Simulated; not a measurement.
# Molecular dynamics, step by step

CH2F2K (charge +1), singlet, PBE0-D4/STO-3G. Settings (timestep in fs, temperature in K; T counts 12 degrees of freedom):

```yaml
hamiltonian: {xc: pbe0, dispersion: d4}
md: {n_steps: 40, timestep: 0.75, temperature: 700, ensemble: nve, seed: 798, initial_velocities: maxwell_boltzmann}
```

Start:

K1  (-0.016, 0.022, -2.751)
F2  (-0.443, 0.996, -0.172)
C3  (0.004, -0.005, 0.646)
F4  (0.441, -0.994, -0.193)
H5  (0.845, 0.362, 1.233)
H6  (-0.830, -0.382, 1.237)
(Å)

| step | time (fs) | potential energy less the start (meV) | kinetic energy (meV) | T (K) |
| --- | --- | --- | --- | --- |
| 0 | 0.00 | 0.0 | 361.9 | 700 |
| 2 | 1.50 | -4.3 | 364.5 | 705 |
| 4 | 3.00 | 21.6 | 339.3 | 656 |
| 6 | 4.50 | 49.4 | 313.2 | 606 |
| 8 | 6.00 | -8.1 | 369.5 | 715 |
| 10 | 7.50 | -86.8 | 446.0 | 863 |
| 12 | 9.00 | -72.0 | 432.5 | 837 |
| 14 | 10.50 | -30.0 | 391.5 | 757 |
| 16 | 12.00 | -6.9 | 366.8 | 709 |
| 18 | 13.50 | 59.9 | 301.8 | 584 |
| 20 | 15.00 | 76.6 | 286.7 | 555 |
| 22 | 16.50 | -37.5 | 398.7 | 771 |
| 24 | 18.00 | -167.4 | 526.5 | 1018 |
| 26 | 19.50 | -207.2 | 568.1 | 1099 |
| 28 | 21.00 | -235.4 | 595.9 | 1152 |
| 30 | 22.50 | -234.6 | 593.9 | 1149 |
| 32 | 24.00 | -152.8 | 514.4 | 995 |
| 34 | 25.50 | -104.2 | 466.9 | 903 |
| 36 | 27.00 | -147.6 | 508.3 | 983 |
| 38 | 28.50 | -184.1 | 543.8 | 1052 |
| 40 | 30.00 | -167.7 | 529.4 | 1024 |

Step 2, positions (Å) and forces (eV/Å):

```csv
atom,x,y,z,Fx,Fy,Fz
K1,-0.018,0.026,-2.748,0.009,-0.006,1.580
F2,-0.436,0.987,-0.187,-0.731,1.559,-1.786
C3,0.003,-0.013,0.656,-0.748,0.426,0.290
F4,0.441,-0.987,-0.188,0.841,-2.078,-2.084
H5,0.866,0.384,1.214,0.419,0.126,1.239
H6,-0.885,-0.384,1.230,0.210,-0.027,0.761
```

Step 16, positions (Å) and forces (eV/Å):

```tsv
atom	x	y	z	Fx	Fy	Fz
K1	-0.033	0.049	-2.705	0.088	-0.156	1.194
F2	-0.405	0.952	-0.320	-0.101	-0.046	1.749
C3	-0.024	-0.009	0.708	-0.382	-0.037	-2.590
F4	0.464	-1.002	-0.197	-0.081	-0.141	0.930
H5	0.733	0.357	1.433	0.865	0.504	-0.385
H6	-0.868	-0.348	1.377	-0.389	-0.124	-0.898
```

Step 34, positions (Å) and forces (eV/Å):

```
atom       x       y       z      Fx      Fy      Fz
  K1  -0.048   0.071  -2.605   0.234  -0.459   0.227
  F2  -0.386   0.939  -0.405  -0.756   2.096  -1.603
  C3  -0.047   0.002   0.533   0.015   0.041   2.053
  F4   0.498  -1.051  -0.174   0.473  -0.846  -1.100
  H5   0.776   0.517   1.189  -1.399  -1.125  -0.073
  H6  -1.059  -0.335   0.992   1.433   0.293   0.496
```

Last step (40):

```tsv
atom	x (Å)	y (Å)	z (Å)
K1	-0.0514	0.0742	-2.5666
F2	-0.3911	0.9654	-0.4429
C3	-0.0526	-0.0122	0.4704
F4	0.5143	-1.0745	-0.1730
H5	0.6579	0.4479	1.1489
H6	-0.9686	-0.2888	0.9978
```

The run took about 20 s on 4 CPU threads of an Arm Neoverse V1 (shared host).
